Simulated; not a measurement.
Si2+, configuration [Ne] 3s1 3p1 (not the ground configuration).

Method: scalar-relativistic Kohn-Sham, r2SCAN, spin-polarised, spherical densities, finite nucleus; open shells are filled with parallel spins first; meta-GGA in the generalised Kohn-Sham scheme; Fermi nuclear charge, rms radius 3.1224 fm; computed with a radial shooting solver on a logarithmic mesh with Libxc functionals.

Energy parts (hartree):
part                      energy
total                 -288.85105
kinetic                289.63102
electron-nucleus      -680.01649
Hartree                121.83198
exchange-correlation   -20.29756

Orbitals (lengths in bohr, moments of r in powers of bohr; <r^-3> diverges for s and p1/2):
| orbital | occ. | eigenvalue (hartree) | <r^-3> |
|---|---|---|---|
| 1s up | 1 | -66.89949 | - |
| 1s down | 1 | -66.88673 | - |
| 2s up | 1 | -6.10440 | - |
| 2s down | 1 | -6.09370 | - |
| 2p up | 3 | -4.42316 | 48.52 |
| 2p down | 3 | -4.40585 | 48.49 |
| 3s up | 1 | -1.13533 | - |
| 3p up | 1 | -0.81610 | 4.011 |

The highest occupied level is 3p up at -22.207 eV. Spin moment in Bohr magnetons: 2. The electron density at the nucleus is 1907 e/bohr^3 (large components only).

Cost: the calculation behind this took 0.16 s of wall time on one thread (processor not recorded).
